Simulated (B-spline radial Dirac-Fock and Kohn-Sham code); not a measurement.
**Form factor and incoherent scattering function of Fm⁴¹⁺**

System: Fm⁴¹⁺ in the configuration [Kr] 4d10 4f13.

Input of the calculation (task.json; shells as n, l, electrons):

```json
{"items": [{
  "Z": 100,
  "q": 41,
  "cfg": [[1, 0, 2], [2, 0, 2], [2, 1, 6], [3, 0, 2], [3, 1, 6], [3, 2, 10], [4, 0, 2], [4, 1, 6], [4, 2, 10], [4, 3, 13]],
  "A": 257,
  "rrms": 5.8852,
  "do": ["scatter"],
  "s": [0.0, 0.09, 0.11, 0.13, 0.16, 0.2, 0.25, 0.3, 0.37, 0.45, 0.55, 0.67, 0.82, 1.01, 1.23, 1.5, 1.84, 2.25, 2.75, 3.37, 4.12, 5.04, 6.17],
  "pz": [0, 0.1, 0.2, 0.3, 0.4, 0.5, 0.6, 0.8, 1.0, 1.2, 1.4, 1.6, 1.8, 2.0, 2.5, 3.0, 4.0, 5.0, 7.0, 10.0, 15.0, 20.0, 30.0, 40.0, 60.0, 100.0],
  "hv_scatter": [2000, 10000, 17479.3, 20000, 50000, 100000, 200000, 1000000]
}]}
```

Command: `python xray_run.py task.json out`

Model: Dirac-Fock orbitals of the configuration average with a finite nucleus. Program: an atomic code on a B-spline grid. f₀ is the Fourier transform of the spherical electron density, S the Waller-Hartree incoherent function, and s = sin θ/λ.

```csv
s (Å⁻¹),f₀,S
0,59.000,0.000
0.09,58.796,0.143
0.11,58.695,0.213
0.13,58.575,0.296
0.16,58.357,0.447
0.2,58.000,0.694
0.25,57.449,1.075
0.3,56.785,1.530
0.37,55.678,2.282
0.45,54.183,3.287
0.55,52.014,4.721
0.67,49.068,6.627
0.82,45.041,9.167
1.01,39.748,12.422
1.23,33.870,16.014
1.5,27.646,19.998
1.84,21.827,24.390
2.25,17.478,29.021
2.75,14.555,33.897
3.37,12.217,38.723
4.12,9.774,42.910
5.04,7.377,46.439
6.17,5.665,49.460
```

f₀ starts at the number of electrons, 59, and has fallen to half at s ≈ 1.42 Å⁻¹. The sum of ⟨r²⟩ over the electrons is 3.432 bohr².
